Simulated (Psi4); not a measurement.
**Vertical ionisation from total energies**

System: F₂Sn (SMILES [F][Sn][F]), singlet, at a GFN2-xTB geometry (such geometries of metal compounds can be far from the true shape) (core potentials on Sn). Level: TPSS/def2-SV(P) in Psi4. Sums are taken with unrounded values, so a last digit can differ.

Total energies at one geometry, open shells unrestricted:

```json
[
 {"state": "charge +0, multiplicity 1", "E (Eh)": "-413.81589"},
 {"state": "charge +1, multiplicity 2", "E (Eh)": "-413.41999"},
 {"state": "charge +0, multiplicity 3", "E (Eh)": "-413.69437"}
]
```

Question: Work out the vertical ionisation energy, the singlet-triplet gap.

Answer: IP = E(+1) - E(0) = 0.39589 Eh × 27.2114 eV/Eh = 10.77 eV. The triplet lies 0.12151 Eh = 3.31 eV above the singlet. All are values of this method in this basis, for the states on which the SCF converged; none is measured.
